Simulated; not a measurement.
AsBH6 (SMILES B.[AsH3]) moved off its minimum; all values from the program, cores frozen in correlated methods.
(charge 0, multiplicity 1)
```xyz
8

B      0.5846     1.2856     0.7874
H      1.8737     1.1948     1.0376
H      0.2197     2.1242     0.1215
H      0.0758     1.1896     1.8955
As    -0.1849    -0.3152    -0.1717
H      0.4117    -0.3715    -1.4582
H     -1.6857    -0.5223    -0.4703
H      0.0806    -1.8268     0.4028
```

Forces at B3LYP/def2-TZVPP (eV/Å):

```json
[
 {"atom": "B1", "Fx": "1.862", "Fy": "-0.956", "Fz": "2.988"},
 {"atom": "H2", "Fx": "-1.754", "Fy": "-0.236", "Fz": "-1.002"},
 {"atom": "H3", "Fx": "-0.478", "Fy": "1.454", "Fz": "-1.015"},
 {"atom": "H4", "Fx": "-0.146", "Fy": "0.327", "Fz": "-0.404"},
 {"atom": "As5", "Fx": "-0.491", "Fy": "-2.072", "Fz": "2.134"},
 {"atom": "H6", "Fx": "0.547", "Fy": "-0.510", "Fz": "-2.029"},
 {"atom": "H7", "Fx": "0.658", "Fy": "0.339", "Fz": "0.070"},
 {"atom": "H8", "Fx": "-0.198", "Fy": "1.654", "Fz": "-0.741"}
]
```

Task: Give the forces (eV/Å), the total energy and the dipole at CCSD(T)/cc-pVTZ.

Result: 
| atom | Fx | Fy | Fz |
|---|---|---|---|
| B1 | 1.902 | -1.035 | 2.984 |
| H2 | -1.721 | -0.247 | -1.011 |
| H3 | -0.516 | 1.556 | -1.075 |
| H4 | -0.195 | 0.326 | -0.331 |
| As5 | -0.542 | -2.209 | 2.151 |
| H6 | 0.580 | -0.494 | -2.067 |
| H7 | 0.694 | 0.369 | 0.095 |
| H8 | -0.201 | 1.734 | -0.748 |
Energy -2262.7046 hartree, dipole 4.25 D.
